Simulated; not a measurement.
Reaction (hydrogenolysis of a C–B bond): `CBCBr` + H₂ → `CBr` + `BC`

Program: an electronic-structure code. Geometries: PBE0-D4/def2-TZVP. ΔE: electronic, gas phase. CBS: MP2 limit from def2 TZ/QZ plus the TZ coupled-cluster correction, frozen cores. This one scheme is used for every species. Functionals use def2-TZVPP. B3LYP here is the variant with VWN-RPA as its local correlation; programs differ in this. For Br outer-core shells are correlated without core-valence functions, which leaves a few kJ/mol of doubt a bond. Scalar relativity is left out up to krypton. One conformer a species, not always the lowest. Close contacts that the SMILES don't draw, and that count in the energies: Br···B 2.47 Å in `CBCBr`.

```json
{"level": "PBE-D4", "ΔE (kJ/mol)": "10.1", "difference from CCSD(T)/CBS": "6.5"}
{"level": "r2SCAN-D4", "ΔE (kJ/mol)": "6.6", "difference from CCSD(T)/CBS": "3.0"}
{"level": "PBE0-D4", "ΔE (kJ/mol)": "3.3", "difference from CCSD(T)/CBS": "-0.3"}
{"level": "B3LYP-D4", "ΔE (kJ/mol)": "-2.0", "difference from CCSD(T)/CBS": "-5.6"}
{"level": "ωB97X-V", "ΔE (kJ/mol)": "-5.3", "difference from CCSD(T)/CBS": "-8.9"}
{"level": "ωB97M-V", "ΔE (kJ/mol)": "0.0", "difference from CCSD(T)/CBS": "-3.6"}
{"level": "B2PLYP", "ΔE (kJ/mol)": "-6.5", "difference from CCSD(T)/CBS": "-10.1"}
{"level": "PBE", "ΔE (kJ/mol)": "2.8", "difference from CCSD(T)/CBS": "-0.8"}
{"level": "r2SCAN", "ΔE (kJ/mol)": "4.7", "difference from CCSD(T)/CBS": "1.1"}
{"level": "PBE0", "ΔE (kJ/mol)": "-3.1", "difference from CCSD(T)/CBS": "-6.7"}
{"level": "B3LYP", "ΔE (kJ/mol)": "-13.8", "difference from CCSD(T)/CBS": "-17.4"}
{"level": "HF/def2-TZVPP", "ΔE (kJ/mol)": "-37.6", "difference from CCSD(T)/CBS": "-41.2"}
{"level": "MP2/def2-TZVPP", "ΔE (kJ/mol)": "8.4", "difference from CCSD(T)/CBS": "4.8"}
{"level": "SCS-MP2/def2-TZVPP", "ΔE (kJ/mol)": "-1.9", "difference from CCSD(T)/CBS": "-5.5"}
{"level": "CCSD/def2-TZVPP", "ΔE (kJ/mol)": "-5.6", "difference from CCSD(T)/CBS": "-9.2"}
{"level": "CCSD(T)/def2-TZVPP", "ΔE (kJ/mol)": "2.0", "difference from CCSD(T)/CBS": "-1.6"}
{"level": "HF/def2-QZVPP", "ΔE (kJ/mol)": "-38.1", "difference from CCSD(T)/CBS": "-41.7"}
{"level": "MP2/def2-QZVPP", "ΔE (kJ/mol)": "9.1", "difference from CCSD(T)/CBS": "5.5"}
{"level": "SCS-MP2/def2-QZVPP", "ΔE (kJ/mol)": "-1.4", "difference from CCSD(T)/CBS": "-5.0"}
{"level": "HF/CBS(def2)", "ΔE (kJ/mol)": "-38.1", "difference from CCSD(T)/CBS": "-41.7"}
{"level": "MP2/CBS(def2)", "ΔE (kJ/mol)": "10.0", "difference from CCSD(T)/CBS": "6.4"}
{"level": "CCSD/CBS(def2)", "ΔE (kJ/mol)": "-4.0", "difference from CCSD(T)/CBS": "-7.6"}
{"level": "CCSD(T)/CBS", "ΔE (kJ/mol)": "3.6", "difference from CCSD(T)/CBS": "0"}
```

Largest T1 diagnostic among the species: 0.009.

In def2-TZVPP, CCSD(T) changes the Hartree–Fock value by +39.5 kJ/mol (the triples alone add +7.6 kJ/mol) and MP2 changes it by +45.9 kJ/mol. The D4 term adds +11.8 kJ/mol with B3LYP and +6.4 kJ/mol with PBE0; it sums over pairs of atoms, weighted by their polarisabilities, and B3LYP, whose exchange is more repulsive, gets the larger term. From PBE to PBE0 (25 % exact exchange), in def2-TZVPP and without D4, ΔE moves by −5.9 kJ/mol.

CCSD(T)/CBS has its own doubt, a few kJ/mol and more with outer-core shells, so smaller differences from it don't rank the levels.

Wall times of runs on species here (2 to 10 atoms): PBE0-D4/def2-TZVPP single point (4 runs), 0.05 to 2.6 s each on 2 to 4 threads; B3LYP-D4/def2-TZVPP single point (4 runs), 0.1 to 3.9 s each on 2 to 4 threads; B97M-V/def2-TZVPP single point (3 runs), 0.15 to 4.9 s each on 2 threads; wB97M-V/def2-TZVPP single point (4 runs), 0.15 to 10 s each on 2 to 4 threads; PBE0-D4/def2-TZVP relaxation (4 runs), 0.15 to 22 s each on 2 to 4 threads; PBE0-D4/def2-TZVP vibrational analysis (3 runs), 0.15 to 38 s each on 2 threads. The processor was Arm Neoverse V1 (where recorded). Some hosts were shared with other jobs. The program was a development build.
